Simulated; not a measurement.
Isolated molecules relaxed with PBE0-D4/def2-TZVP; ΔE leaves out vibrations. CBS: MP2 limit from def2 TZ/QZ plus the TZ coupled-cluster correction, frozen cores. This one scheme is used for every species. Functionals use def2-TZVPP. One conformer a species, not always the lowest.

Consider the ligand exchange at the Si–N bond: `CC[Si]N` + CH₃SH → `CC[Si]SC` + NH₃.

```json
{"level": "PBE-D4", "ΔE (kcal/mol)": "-1.4", "difference from CCSD(T)/CBS": "-2.2"}
{"level": "r2SCAN-D4", "ΔE (kcal/mol)": "0.2", "difference from CCSD(T)/CBS": "-0.6"}
{"level": "B97M-V", "ΔE (kcal/mol)": "0.5", "difference from CCSD(T)/CBS": "-0.3"}
{"level": "r2SCANh-D4", "ΔE (kcal/mol)": "0.4", "difference from CCSD(T)/CBS": "-0.4"}
{"level": "r2SCAN", "ΔE (kcal/mol)": "0.6", "difference from CCSD(T)/CBS": "-0.2"}
{"level": "LC-ωPBE", "ΔE (kcal/mol)": "3.8", "difference from CCSD(T)/CBS": "3.0"}
{"level": "HF/def2-SVP", "ΔE (kcal/mol)": "6.2", "difference from CCSD(T)/CBS": "5.4"}
{"level": "CCSD/def2-SVP", "ΔE (kcal/mol)": "4.3", "difference from CCSD(T)/CBS": "3.5"}
{"level": "CCSD(T)/def2-SVP", "ΔE (kcal/mol)": "3.5", "difference from CCSD(T)/CBS": "2.7"}
{"level": "MP2/CBS(def2)", "ΔE (kcal/mol)": "-0.1", "difference from CCSD(T)/CBS": "-0.9"}
{"level": "CCSD(T)/CBS", "ΔE (kcal/mol)": "0.8", "difference from CCSD(T)/CBS": "0"}
```

Largest T1 diagnostic among the species: 0.014.

At CCSD(T), def2-SVP lies +2.7 kcal/mol from the extrapolated value and def2-TZVPP +0.7 kcal/mol. In def2-TZVPP, CCSD(T) changes the Hartree–Fock value by −4.2 kcal/mol (the triples alone add −1.2 kcal/mol) and MP2 changes it by −5.1 kcal/mol.

CCSD(T)/CBS has its own doubt, a few kJ/mol and more with outer-core shells, so smaller differences from it don't rank the levels.

Wall-clock times of runs on species here (4 to 13 atoms): LC-wPBE/def2-TZVPP single point (3 runs), 0.4 to 3 s each; CCSD(T)/def2-SVP single point (4 runs), 0.2 to 7.5 s each; B97M-V/def2-TZVPP single point (4 runs), 0.9 to 10 s each; PBE0-D4/def2-TZVP vibrational analysis (4 runs), 7.5 s to 4.2 min each. They ran on 2 to 4 threads of various AMD EPYC, Arm Neoverse and Intel Xeon processors (where recorded). Some hosts were shared with other jobs. The program was a development build.
